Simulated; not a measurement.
Two structures of CH₈BNO, closed shell, reached by relaxing down either side of one saddle point (PBE0-D4/def2-TZVP). Energies are electronic, without zero-point energy. Computed with an electronic-structure code (basis: def2-TZVPP and def2-QZVPP); correlated methods freeze the cores. Extrapolation: Hartree–Fock as exp(−7.88 √X), correlation as X^−2.97. First:

```xyz
12
angstrom
B -1.3325 -1.4944 0.4648
N -0.1414 -1.3154 1.1403
H -1.7638 -0.5864 -0.1954
H -1.9181 -2.5361 0.5404
H -0.5082 1.4675 0.1639
O 0.4489 1.4738 0.2522
C 1.0127 1.3829 -1.0412
H 0.2767 -2.0275 1.7144
H 0.3728 -0.4449 1.0987
H 0.7142 0.4622 -1.5550
H 0.7429 2.2426 -1.6644
H 2.0958 1.3756 -0.9184
```

Second:

B1  (-0.548, -0.316, 0.102)
N2  (-0.018, -1.263, 1.317)
H3  (-0.914, -1.086, -0.778)
H4  (-1.478, 0.330, 0.571)
H5  (0.309, -0.677, 2.079)
O6  (0.643, 0.439, -0.193)
C7  (0.517, 1.370, -1.220)
H8  (-0.744, -1.883, 1.660)
H9  (0.768, -1.817, 0.989)
H10  (1.474, 1.881, -1.358)
H11  (0.241, 0.894, -2.173)
H12  (-0.248, 2.128, -0.994)
(Å)

**Question.** Which bonds change from the first to the second?

**Answer.** BNH₄ ([BH2][NH2]) + CH₄O ([CH3][OH]) → CH₅BO ([BH2][O][CH3]) + NH₃ (still joined by a long B–N bond); bonds formed: B1–O6, N2–H5; bonds broken: H5–O6; bonds weakened to dative contacts: B1–N2.

**Question.** Give the saddle point's structure and its height above each. (To be estimated.)

**Answer.** Computed: 65.0 kJ/mol above the first and 100.0 kJ/mol above the second (CCSD(T) at an estimated basis limit (MP2 extrapolated from triple and quadruple zeta, plus CCSD(T) − MP2 in triple zeta)).
```tsv
atom	x (Å)	y (Å)	z (Å)
B1	-0.9467	-0.3682	0.2651
N2	0.0447	-1.2720	1.0704
H3	-1.1418	-0.7628	-0.8591
H4	-1.9076	-0.0057	0.8906
H5	0.6536	-0.1061	0.7638
O6	0.1396	0.8059	0.2346
C7	0.6480	1.2307	-1.0127
H8	-0.1766	-1.4512	2.0390
H9	0.3569	-2.1234	0.6280
H10	1.5004	1.8914	-0.8424
H11	0.9578	0.3802	-1.6298
H12	-0.1284	1.7811	-1.5473
```

No T1 diagnostic of these runs exceeds 0.012.

The step is the kind of ligand exchange by which a precursor binds to a hydroxyl group, or is hydrolysed, in atomic layer deposition of oxides.

Labels in which every atom is bracketed show which atoms are joined, not bond orders.

For scale, one of the runs: CCSD(T)/def2-TZVPP, 236 basis functions, launched by `dft run in.yaml --threads 4 --pin off --events-out ev --progress --plain --max-ram 9574MiB`. Hardware: 4 CPU threads of an Intel Xeon, shared host. Wall time 2.1 min; peak host memory 4.6 GiB.
